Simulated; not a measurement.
# Molecular dynamics of AlClHSe

The input (input.yaml):

```yaml
crystal:
  periodic: [false, false, false]
  atoms:
    - { symbol: Cl, position_ang: [-2.425567, 0.148571, -0.096706] }
    - { symbol: Al, position_ang: [-0.34092, 0.224054, 0.061572] }
    - { symbol: Se, position_ang: [1.466461, -1.054863, -0.287316] }
    - { symbol: H, position_ang: [1.300026, 0.682229, 0.322451] }
magnetization:
  spin_polarized: true
  initial_magnetization: 1
basis:
  gaussian: { orbitals: def2-SVP }
hamiltonian:
  xc: hf
md:
  timestep: 0.5
  n_steps: 200
  ensemble: nve
  temperature: 100.0
  initial_velocities: maxwell_boltzmann
  seed: 12521
```

Launched with:

```bash
$ dft run input.yaml --threads 1 --pin off --max-ram 2048MiB --backend cpu --events-out ev --progress --plain --runs-dir out
```

It starts at the highest image of a converged band, a first-order saddle point between two minima.

Output, in part (one step line in 4, the closing report, with atoms numbered from 0):

```
md step     0: t =     0.00 fs  T =   100.0 K  F+E_penalty+E_count = -84392.36324209 eV  E_kin = 0.025852 eV  conserved = -84392.33739009 eV  (63 SCF iters)
md step     4: t =     2.00 fs  T =   107.7 K  F+E_penalty+E_count = -84392.36518594 eV  E_kin = 0.027853 eV  conserved = -84392.33733302 eV  (40 SCF iters)
md step     8: t =     4.00 fs  T =   191.6 K  F+E_penalty+E_count = -84392.38662435 eV  E_kin = 0.049525 eV  conserved = -84392.33709921 eV  (42 SCF iters)
md step    12: t =     6.00 fs  T =   596.6 K  F+E_penalty+E_count = -84392.49090270 eV  E_kin = 0.154235 eV  conserved = -84392.33666794 eV  (49 SCF iters)
md step    16: t =     8.00 fs  T =  1683.1 K  F+E_penalty+E_count = -84392.77270969 eV  E_kin = 0.435117 eV  conserved = -84392.33759294 eV  (48 SCF iters)
md step    20: t =    10.00 fs  T =  2779.3 K  F+E_penalty+E_count = -84393.05791178 eV  E_kin = 0.718497 eV  conserved = -84392.33941433 eV  (41 SCF iters)
md step    24: t =    12.00 fs  T =  3239.0 K  F+E_penalty+E_count = -84393.17342693 eV  E_kin = 0.837346 eV  conserved = -84392.33608125 eV  (41 SCF iters)
md step    28: t =    14.00 fs  T =  4524.6 K  F+E_penalty+E_count = -84393.51045607 eV  E_kin = 1.169693 eV  conserved = -84392.34076295 eV  (49 SCF iters)
md step    32: t =    16.00 fs  T =  4139.7 K  F+E_penalty+E_count = -84393.40933084 eV  E_kin = 1.070204 eV  conserved = -84392.33912697 eV  (45 SCF iters)
md step    36: t =    18.00 fs  T =  2856.6 K  F+E_penalty+E_count = -84393.07556742 eV  E_kin = 0.738485 eV  conserved = -84392.33708227 eV  (55 SCF iters)
md step    40: t =    20.00 fs  T =  2551.8 K  F+E_penalty+E_count = -84392.99658756 eV  E_kin = 0.659700 eV  conserved = -84392.33688787 eV  (61 SCF iters)
md step    44: t =    22.00 fs  T =  3404.7 K  F+E_penalty+E_count = -84393.21888512 eV  E_kin = 0.880172 eV  conserved = -84392.33871309 eV  (45 SCF iters)
md step    48: t =    24.00 fs  T =  3628.2 K  F+E_penalty+E_count = -84393.27971650 eV  E_kin = 0.937959 eV  conserved = -84392.34175704 eV  (42 SCF iters)
md step    52: t =    26.00 fs  T =  1962.4 K  F+E_penalty+E_count = -84392.84179467 eV  E_kin = 0.507332 eV  conserved = -84392.33446224 eV  (42 SCF iters)
md step    56: t =    28.00 fs  T =  2536.2 K  F+E_penalty+E_count = -84392.99622343 eV  E_kin = 0.655668 eV  conserved = -84392.34055575 eV  (44 SCF iters)
md step    60: t =    30.00 fs  T =  2317.7 K  F+E_penalty+E_count = -84392.93778590 eV  E_kin = 0.599168 eV  conserved = -84392.33861790 eV  (47 SCF iters)
md step    64: t =    32.00 fs  T =  1471.3 K  F+E_penalty+E_count = -84392.71686240 eV  E_kin = 0.380364 eV  conserved = -84392.33649848 eV  (45 SCF iters)
md step    68: t =    34.00 fs  T =  1870.0 K  F+E_penalty+E_count = -84392.82025489 eV  E_kin = 0.483422 eV  conserved = -84392.33683271 eV  (63 SCF iters)
md step    72: t =    36.00 fs  T =  3166.2 K  F+E_penalty+E_count = -84393.15824145 eV  E_kin = 0.818537 eV  conserved = -84392.33970430 eV  (55 SCF iters)
md step    76: t =    38.00 fs  T =  3190.2 K  F+E_penalty+E_count = -84393.16336994 eV  E_kin = 0.824729 eV  conserved = -84392.33864109 eV  (41 SCF iters)
md step    80: t =    40.00 fs  T =  3500.3 K  F+E_penalty+E_count = -84393.24178353 eV  E_kin = 0.904890 eV  conserved = -84392.33689355 eV  (41 SCF iters)
md step    84: t =    42.00 fs  T =  4793.0 K  F+E_penalty+E_count = -84393.58044810 eV  E_kin = 1.239079 eV  conserved = -84392.34136946 eV  (41 SCF iters)
md step    88: t =    44.00 fs  T =  3885.8 K  F+E_penalty+E_count = -84393.34249456 eV  E_kin = 1.004545 eV  conserved = -84392.33794967 eV  (45 SCF iters)
md step    92: t =    46.00 fs  T =  2972.7 K  F+E_penalty+E_count = -84393.10531008 eV  E_kin = 0.768501 eV  conserved = -84392.33680883 eV  (52 SCF iters)
md step    96: t =    48.00 fs  T =  3247.1 K  F+E_penalty+E_count = -84393.17691127 eV  E_kin = 0.839451 eV  conserved = -84392.33746071 eV  (49 SCF iters)
md step   100: t =    50.00 fs  T =  4016.4 K  F+E_penalty+E_count = -84393.37860649 eV  E_kin = 1.038330 eV  conserved = -84392.34027607 eV  (46 SCF iters)
md step   104: t =    52.00 fs  T =  3058.9 K  F+E_penalty+E_count = -84393.13026569 eV  E_kin = 0.790778 eV  conserved = -84392.33948803 eV  (45 SCF iters)
md step   108: t =    54.00 fs  T =  1749.6 K  F+E_penalty+E_count = -84392.78818779 eV  E_kin = 0.452301 eV  conserved = -84392.33588629 eV  (46 SCF iters)
md step   112: t =    56.00 fs  T =  2088.4 K  F+E_penalty+E_count = -84392.87999176 eV  E_kin = 0.539893 eV  conserved = -84392.34009859 eV  (52 SCF iters)
md step   116: t =    58.00 fs  T =  1247.1 K  F+E_penalty+E_count = -84392.65997248 eV  E_kin = 0.322399 eV  conserved = -84392.33757342 eV  (51 SCF iters)
md step   120: t =    60.00 fs  T =   548.5 K  F+E_penalty+E_count = -84392.47839429 eV  E_kin = 0.141799 eV  conserved = -84392.33659522 eV  (44 SCF iters)
md step   124: t =    62.00 fs  T =   980.5 K  F+E_penalty+E_count = -84392.59035395 eV  E_kin = 0.253489 eV  conserved = -84392.33686488 eV  (48 SCF iters)
md step   128: t =    64.00 fs  T =  2232.4 K  F+E_penalty+E_count = -84392.91601139 eV  E_kin = 0.577125 eV  conserved = -84392.33888601 eV  (49 SCF iters)
md step   132: t =    66.00 fs  T =  2683.3 K  F+E_penalty+E_count = -84393.03282955 eV  E_kin = 0.693697 eV  conserved = -84392.33913221 eV  (49 SCF iters)
md step   136: t =    68.00 fs  T =  3012.9 K  F+E_penalty+E_count = -84393.11484171 eV  E_kin = 0.778886 eV  conserved = -84392.33595556 eV  (45 SCF iters)
md step   140: t =    70.00 fs  T =  4597.3 K  F+E_penalty+E_count = -84393.52990642 eV  E_kin = 1.188496 eV  conserved = -84392.34141084 eV  (45 SCF iters)
md step   144: t =    72.00 fs  T =  4098.4 K  F+E_penalty+E_count = -84393.39800120 eV  E_kin = 1.059527 eV  conserved = -84392.33847438 eV  (45 SCF iters)
md step   148: t =    74.00 fs  T =  3167.8 K  F+E_penalty+E_count = -84393.15585759 eV  E_kin = 0.818951 eV  conserved = -84392.33690621 eV  (43 SCF iters)
md step   152: t =    76.00 fs  T =  3356.9 K  F+E_penalty+E_count = -84393.20497142 eV  E_kin = 0.867836 eV  conserved = -84392.33713589 eV  (46 SCF iters)
md step   156: t =    78.00 fs  T =  4393.5 K  F+E_penalty+E_count = -84393.47546125 eV  E_kin = 1.135797 eV  conserved = -84392.33966421 eV  (43 SCF iters)
md step   160: t =    80.00 fs  T =  4070.3 K  F+E_penalty+E_count = -84393.39322914 eV  E_kin = 1.052264 eV  conserved = -84392.34096523 eV  (42 SCF iters)
md step   164: t =    82.00 fs  T =  2608.3 K  F+E_penalty+E_count = -84393.00904946 eV  E_kin = 0.674299 eV  conserved = -84392.33475040 eV  (41 SCF iters)
md step   168: t =    84.00 fs  T =  3235.4 K  F+E_penalty+E_count = -84393.17733780 eV  E_kin = 0.836426 eV  conserved = -84392.34091142 eV  (41 SCF iters)
md step   172: t =    86.00 fs  T =  2462.1 K  F+E_penalty+E_count = -84392.97427700 eV  E_kin = 0.636493 eV  conserved = -84392.33778362 eV  (51 SCF iters)
md step   176: t =    88.00 fs  T =  1736.9 K  F+E_penalty+E_count = -84392.78536494 eV  E_kin = 0.449015 eV  conserved = -84392.33634963 eV  (44 SCF iters)
md step   180: t =    90.00 fs  T =  2451.0 K  F+E_penalty+E_count = -84392.97089755 eV  E_kin = 0.633627 eV  conserved = -84392.33727091 eV  (71 SCF iters)
md step   184: t =    92.00 fs  T =  3650.9 K  F+E_penalty+E_count = -84393.28469706 eV  E_kin = 0.943837 eV  conserved = -84392.34085986 eV  (41 SCF iters)
md step   188: t =    94.00 fs  T =  3109.4 K  F+E_penalty+E_count = -84393.14029961 eV  E_kin = 0.803846 eV  conserved = -84392.33645325 eV  (40 SCF iters)
md step   192: t =    96.00 fs  T =  4020.4 K  F+E_penalty+E_count = -84393.37890763 eV  E_kin = 1.039349 eV  conserved = -84392.33955871 eV  (41 SCF iters)
md step   196: t =    98.00 fs  T =  4769.3 K  F+E_penalty+E_count = -84393.57362828 eV  E_kin = 1.232972 eV  conserved = -84392.34065662 eV  (41 SCF iters)
md step   200: t =   100.00 fs  T =  3549.1 K  F+E_penalty+E_count = -84393.25487185 eV  E_kin = 0.917501 eV  conserved = -84392.33737046 eV  (51 SCF iters)
Total energy: -84393.25487185 eV, -3101.3949127378 hartree
Atom 0 at    -2.204039    -0.089534    -0.165996 Å, force     0.409394     0.071853     0.053166 eV/Å
Atom 1 at    -0.166271     0.505364     0.163903 Å, force    -2.050623     2.117096     0.611980 eV/Å
Atom 2 at     1.288724    -1.031016    -0.287371 Å, force     4.611967    -1.182132    -0.171420 eV/Å
Atom 3 at     2.758955    -0.342136     0.024443 Å, force    -2.970738    -1.006818    -0.493727 eV/Å
Dipole moment:     0.464881     0.308625     0.134557 e Å
```

All steps were run. The conserved energy stayed within 1.2 meV per atom of its start (net change 0.005 meV per atom), so the integration is sound. The system heated up, since it started high on the potential surface and ran downhill. A run of 0.1 ps of so small a system gives no equilibrium averages.

The step under study would form Al2–H4 and break Se3–H4. These pairs go: Al2–H4 1.72 → 3.05 Å, Se3–H4 1.85 → 1.65 Å. In the last frame they stand as before the step (other bonds may differ from the relaxed reactants and products). It ends as one piece, AlClHSe. Pairs count as bonded within 1.25 times the sum of covalent radii (0.12 Å more for H–H).

Last frame:

```xyz
4
Properties=species:S:1:pos:R:3
Cl -2.204 -0.089 -0.166
Al -0.166 0.505 0.164
Se 1.289 -1.031 -0.287
H 2.759 -0.342 0.024
```

Time of the run: 5.7 min on 1 thread of AMD EPYC 7R43 64-Core Processor (Zen 3), with other jobs on the host, peak memory 0.23 GiB.
